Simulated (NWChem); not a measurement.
System: CH₅BF₂O; SMILES of its parts CO.FBF

Here is an NWChem input.

```
start job
memory heap 200 mb stack 900 mb global 1100 mb
geometry units angstroms noautoz
  B     -0.047045     0.828256     0.467997
  H      0.385154     1.213107     1.539019
  F      0.670286     1.173863    -0.639627
  F     -1.389053     0.832681     0.278172
  C     -0.065976    -1.641223    -0.550096
  O      0.271861    -0.851563     0.593473
  H      0.537084    -1.347108    -1.420615
  H     -1.123051    -1.437266    -0.752614
  H      0.071332    -2.704630    -0.312476
  H      1.203194    -0.959290     0.827901
end
basis spherical
  * library def2-svp
end
dft
  xc xtpss03 ctpss03
  iterations 150
  mulliken
end
task dft energy
```

NWChem printed, in part:

```
             Northwest Computational Chemistry Package (NWChem) 7.3.0
             --------------------------------------------------------

 C1  symmetry detected

                             Geometry "geometry" -> ""
                             -------------------------

 Output coordinates in angstroms (scale by  1.889725989 to convert to a.u.)

  No.       Tag          Charge          X              Y              Z
 ---- ---------------- ---------- -------------- -------------- --------------
    1 B                    5.0000     0.00239227     0.82364788     0.45550139
    2 H                    1.0000     0.04637404     1.18357420     1.61761715
    3 F                    9.0000     1.13852228     0.99440268    -0.27995106
    4 F                    9.0000    -1.14098916     1.03773849    -0.24011538
    5 C                    6.0000    -0.03890739    -1.65545553    -0.53824853
    6 O                    8.0000    -0.04018500    -0.87775653     0.66201372
    7 H                    1.0000     0.89344635    -1.50549451    -1.10057985
    8 H                    1.0000    -0.88526193    -1.29179281    -1.13108322
    9 H                    1.0000    -0.18543677    -2.71444713    -0.28681837
   10 H                    1.0000     0.69604330    -1.12456436     1.23733670

 Effective nuclear repulsion energy (a.u.)     189.5782050496

                                 NWChem DFT Module
                                 -----------------

 Summary of "ao basis" -> "ao basis" (spherical)
 ------------------------------------------------------------------------------
       Tag                 Description            Shells   Functions and Types
 ---------------- ------------------------------  ------  ---------------------
 B                          def2-svp                 6       14   3s2p1d
 H                          def2-svp                 3        5   2s1p
 F                          def2-svp                 6       14   3s2p1d
 C                          def2-svp                 6       14   3s2p1d
 O                          def2-svp                 6       14   3s2p1d

            General Information
            -------------------
          SCF calculation type: DFT
          Wavefunction type:  closed shell.
          No. of atoms     :    10
          No. of electrons :    42
           Alpha electrons :    21
            Beta electrons :    21
          Charge           :     0
          Spin multiplicity:     1
          Use of symmetry is: off; symmetry adaption is: off
          Maximum number of iterations: 150
          AO basis - number of functions:    95
                     number of shells:    45
          Convergence on energy requested:  1.00D-06
          Convergence on density requested:  1.00D-05
          Convergence on gradient requested:  5.00D-04

              XC Information
              --------------
                  TPSS metaGGA Exchange Functional  1.000
             TPSS03 metaGGA Correlation Functional  1.000

             Grid Information
             ----------------
          Grid used for XC integration:  medium
          Radial quadrature: Mura-Knowles
          Angular quadrature: Lebedev.
          Tag              B.-S. Rad. Rad. Pts. Rad. Cut. Ang. Pts.
          ---              ---------- --------- --------- ---------
          B                   0.85       49          10.0       434
          H                   0.35       45          11.0       434
          F                   0.50       49          10.0       434
          C                   0.70       49          10.0       434
          O                   0.60       49           7.0       434
          Grid pruning is: on
          Number of quadrature shells:   470
          Spatial weights used:  Erf1

      Superposition of Atomic Density Guess
      -------------------------------------

 Sum of atomic energies:        -337.90137684

      Non-variational initial energy
      ------------------------------

 Total energy =    -339.700136
 1-e energy   =    -842.883264
 2-e energy   =     313.604923
 HOMO         =      -0.401230
 LUMO         =       0.090291

     ---------------------------------------------
      Total Density - Mulliken Population Analysis
     ---------------------------------------------

    Atom       Charge   Shell Charges
 -----------   ------   -------------------------------------------------------
    1 B    5     4.26   1.99  0.74  0.12  1.04  0.19  0.18
    2 H    1     1.17   0.73  0.42  0.01
    3 F    9     9.44   1.99  1.15  0.74  3.52  2.03  0.00
    4 F    9     9.43   1.99  1.15  0.74  3.52  2.03  0.00
    5 C    6     5.88   1.99  0.92  0.22  1.83  0.87  0.04
    6 O    8     8.43   1.99  1.07  0.62  2.92  1.82  0.01
    7 H    1     0.92   0.69  0.21  0.02
    8 H    1     0.92   0.69  0.21  0.02
    9 H    1     0.91   0.69  0.21  0.02
   10 H    1     0.65   0.52  0.07  0.06

   convergence    iter        energy       DeltaE   RMS-Dens  Diis-err
 ---------------- ----- ----------------- --------- --------- ---------
 d= 0,ls=0.0,diis     1   -340.6552129407 -5.30D+02  1.77D-02  8.17D-01
 d= 0,ls=0.0,diis     2   -340.5879879920  6.72D-02  9.26D-03  1.99D+00
 d= 0,ls=0.0,diis     3   -340.7577184648 -1.70D-01  1.25D-03  2.52D-02
 d= 0,ls=0.0,diis     4   -340.7589491430 -1.23D-03  5.61D-04  8.37D-03
 d= 0,ls=0.0,diis     5   -340.7596619178 -7.13D-04  1.83D-04  1.01D-03
  Resetting Diis
 d= 0,ls=0.0,diis     6   -340.7597528219 -9.09D-05  4.30D-05  2.66D-05
 d= 0,ls=0.0,diis     7   -340.7597557445 -2.92D-06  1.89D-05  1.64D-06
 d= 0,ls=0.0,diis     8   -340.7597556184  1.26D-07  1.08D-05  2.77D-06
 d= 0,ls=0.0,diis     9   -340.7597559406 -3.22D-07  1.45D-06  4.72D-08

         Total DFT energy =     -340.759755940589
      One electron energy =     -846.703231539702
           Coulomb energy =      357.343615721010
    Exchange-Corr. energy =      -40.978345171471
 Nuclear repulsion energy =      189.578205049574

[...]
```

Level: TPSS/def2-SVP. All runs use the structure optimised with PBE0/def2-SVP.
